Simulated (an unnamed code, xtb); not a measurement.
C4H7BrGe: 4 structures ranked

4 gas-phase structures of C4H7BrGe, from a drawn sample of its isomers (lower ones may exist). Each was relaxed with GFN2-xTB; where two conformers were screened, the lower at r2SCAN-D4/def2-SVP is listed:

A. `BrC1=C[CH2][GeH2][CH2]1`, a singlet
B. `C=[CH][GeH]([Br])[CH]=C`, a singlet
C. `Br/C=[C]1\C[CH2][GeH2]1`, a singlet
D. `C=C/C(Br)=[CH]/[GeH3]`, a singlet

Estimate their order in r2SCAN-D4/def2-SVP energy at these geometries, lowest first.

Calculated order at r2SCAN-D4/def2-SVP: B (0.000), A (0.156), C (1.102), D (1.180) eV.

Energies above the lowest of each column, in eV; the last columns are at PBE-D3(BJ)/def2-SVP geometries and were run for some of them only (a dash: not run or not comparable):

| structure | GFN2-xTB | HF/STO-3G | r2SCAN-D4/def2-SVP | PBE-D3(BJ)/def2-SVP | CCSD(T)/def2-SVP + ΔMP2/def2-TZVPP |
| --- | --- | --- | --- | --- | --- |
| B | 0.000 | 0.935 | 0.000 | 0.000 | 0.000 |
| A | 0.014 | 0.000 | 0.156 | 0.112 | 0.390 |
| C | 0.813 | 1.164 | 1.102 | 0.997 | 1.348 |
| D | 0.813 | 2.113 | 1.180 | – | – |

CCSD(T)/def2-SVP + ΔMP2/def2-TZVPP puts B lowest of those it was run on; HF/STO-3G picks A. Flexible structures stand in one conformer each, not always the lowest. C keeps a small imaginary mode. Frequencies (GFN2-xTB) were run for A, B, C alone. ΔMP2 is the change of the MP2 energy from the smaller to the larger basis.

Over these structures GFN2-xTB departs from r2SCAN-D4/def2-SVP by 0.128 eV on average once a common shift is removed. The r2SCAN-D4/def2-SVP energy: about 2.5 s on a shared host (unnamed code).

Hardware for the timed runs behind this: 4 threads of Arm Neoverse V1. The machines were shared, and the unnamed code was a development build.
